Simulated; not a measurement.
Species: Rg I. Configuration: [Rn] 5f14 6d10 7s1 (a chosen configuration; the ground configuration is not known).

Method: scalar-relativistic Kohn-Sham, r2SCAN, spin-polarised, spherical densities, finite nucleus; open shells are filled with parallel spins first (spin-orbit coupling, left out, can overturn this in heavy ions); meta-GGA in the generalised Kohn-Sham scheme; Fermi nuclear charge, rms radius 6.05 fm (estimated from 0.836 A^(1/3) + 0.57 fm); computed with a radial shooting solver on a logarithmic mesh with Libxc functionals.

Energy parts (eV):
| part | energy |
|---|---|
| total | -1245929.80 |
| kinetic | 1635951.84 |
| electron-nucleus | -3309233.49 |
| Hartree | 445595.36 |
| exchange-correlation | -18243.51 |

Orbitals (lengths in bohr, moments of r in powers of bohr):
| orbital | occ. | eigenvalue (eV) | <r^4> |
|---|---|---|---|
| 1s up | 1 | -187667.2 | 6.598e-08 |
| 1s down | 1 | -187667.2 | 6.598e-08 |
| 2s up | 1 | -38070.46 | 8.077e-06 |
| 2s down | 1 | -38070.45 | 8.077e-06 |
| 2p up | 3 | -28789.67 | 9.651e-06 |
| 2p down | 3 | -28789.67 | 9.651e-06 |
| 3s up | 1 | -10190.17 | 0.0002871 |
| 3s down | 1 | -10190.16 | 0.0002871 |
| 3p up | 3 | -7705.579 | 0.0004213 |
| 3p down | 3 | -7705.570 | 0.0004213 |
| 3d up | 5 | -6162.848 | 0.0003402 |
| 3d down | 5 | -6162.841 | 0.0003402 |
| 4s up | 1 | -2898.141 | 0.005364 |
| 4s down | 1 | -2898.124 | 0.005364 |
| 4p up | 3 | -2092.534 | 0.008624 |
| 4p down | 3 | -2092.513 | 0.008624 |
| 4d up | 5 | -1502.852 | 0.01053 |
| 4d down | 5 | -1502.831 | 0.01053 |
| 4f up | 7 | -951.9319 | 0.009680 |
| 4f down | 7 | -951.9140 | 0.009680 |
| 5s up | 1 | -739.6618 | 0.07946 |
| 5s down | 1 | -739.6491 | 0.07945 |
| 5p up | 3 | -474.5520 | 0.1434 |
| 5p down | 3 | -474.5336 | 0.1434 |
| 5d up | 5 | -260.6294 | 0.2482 |
| 5d down | 5 | -260.5930 | 0.2482 |
| 6s down | 1 | -127.4704 | 1.458 |
| 6s up | 1 | -127.4704 | 1.460 |
| 5f up | 7 | -63.9883 | 0.6592 |
| 5f down | 7 | -63.9501 | 0.6580 |
| 6p up | 3 | -57.3920 | 3.923 |
| 6p down | 3 | -57.3763 | 3.840 |
| 7s up | 1 | -9.0546 | 84.97 |
| 7s down | 0 | -7.8209 | 92.15 |
| 6d up | 5 | -6.7722 | 32.05 |
| 6d down | 5 | -6.2501 | 30.76 |

The highest occupied level is 6d down at -6.250 eV. The configuration is held as typed, so some empty levels lie below it. The density falls to 0.001 e/bohr^3 at r = 4.32 bohr. The electron density at the nucleus is 3.695e+07 e/bohr^3 (large components only). Spin moment in Bohr magnetons: 1. Summed over all electrons, <r^2> = 77.52 bohr^2, which gives a Langevin (diamagnetic) susceptibility term of -61.4 x 10^-6 cm^3/mol.

The run behind this took 0.23 s of wall time on one thread (processor not recorded).
